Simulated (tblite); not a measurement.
Compound: 3-methylindole, C₉H₉N.
Numbering: `[CH3:1][c:2]1[cH:3][nH:4][c:5]2[cH:6][cH:7][cH:8][cH:9][c:10]12` (hydrogens: H11, H12, H13 on C1; H14 on C3; H15 on N4; H16 on C6; H17 on C7; H18 on C8; H19 on C9)

Computed values, GFN2-xTB/tblite, gas phase, harmonic and unscaled. The method is semi-empirical: single wavenumbers can be off by several per cent or more.

Harmonic wavenumbers (cm⁻¹): 99.9, 149.3, 210.2, 218.6, 306.8, 395.4, 448.0, 454.2, 522.8, 546.0, 549.0, 576.2, 698.7, 708.9, 768.0, 778.3, 789.7, 856.8, 865.5, 898.4, 920.0, 997.7, 1039.8, 1064.8, 1071.4, 1085.7, 1159.1, 1178.6, 1210.1, 1239.0, 1301.0, 1327.7, 1364.5, 1392.6, 1404.6, 1430.1, 1480.7, 1489.0, 1500.0, 1581.6, 1593.8, 1627.2, 2996.4, 3010.7, 3039.4, 3067.3, 3073.0, 3082.7, 3091.0, 3144.5, 3489.2.

A = 2639, B = 1287, C = 869.7 MHz; mass 131.073 u (most abundant isotopes); point group Cs, symmetry number 1.

Task: Zero-point energy?

Result: Half the sum of the wavenumbers: 33647 cm⁻¹ = 96.20 kcal/mol.

Task: Give the ideal-gas entropy at 298.15 K and 1 bar in the rigid-rotor, harmonic-oscillator model (classical rotation).

Result: Translation 40.55, rotation 29.08, vibration 18.90: S = 88.5 cal/(mol K).

Task: And Cp and H(298.15 K) − H(0)?

Result: Cp = 35.22 cal/(mol K), of which vibrations give 27.27 (their classical limit is 51 R = 101.3); H(298.15 K) − H(0) = 5.81 kcal/mol without the zero-point energy, 3.44 from vibrations.

Task: How do the functions run with temperature in this model?

Result: 
```tsv
T (K)	S (cal/(mol K))	Cp (cal/(mol K))	H − H(0) (kcal/mol)	G − H(0) (kcal/mol)	ln q(vib)
150	70.8	18.7	1.84	-8.78	1.16
250	82.8	29.6	4.24	-16.46	2.81
400	100.5	46.4	9.97	-30.22	5.80
600	122.7	63.4	21.07	-52.57	10.26
900	151.7	78.9	42.64	-93.87	17.03
```

q(vib) and H(0) count from the zero-point level.

Task: Blend soft modes into free rotors: weight 1/[1 + (100 cm⁻¹/ν̃)⁴] for the oscillator and the rest for a rotor with moment μB/(μ + B), μ = h/(8π²ν), B = 10⁻⁴⁴ kg m². What vibrational entropy results?

Result: 18.58 cal/(mol K) in place of 18.90, which changes −T·S at 298.15 K by +0.09 kcal/mol.

Task: Which modes carry the vibrational entropy at 298.15 K?

Result: 99.9 cm⁻¹: 3.46; 149.3 cm⁻¹: 2.68; 210.2 cm⁻¹: 2.04; 218.6 cm⁻¹: 1.97; 306.8 cm⁻¹: 1.38; 395.4 cm⁻¹: 0.98 cal/(mol K); the other 45 give 6.39 together.

Hindered rotation and anharmonicity are outside this model.

Time: 0.81 s of wall time. Hardware: one thread of an Intel Xeon Platinum 8375C at 2.90 GHz, no GPU, shared host with 128 logical CPUs at a one-minute load of 96. The figure is for the frequency step alone.
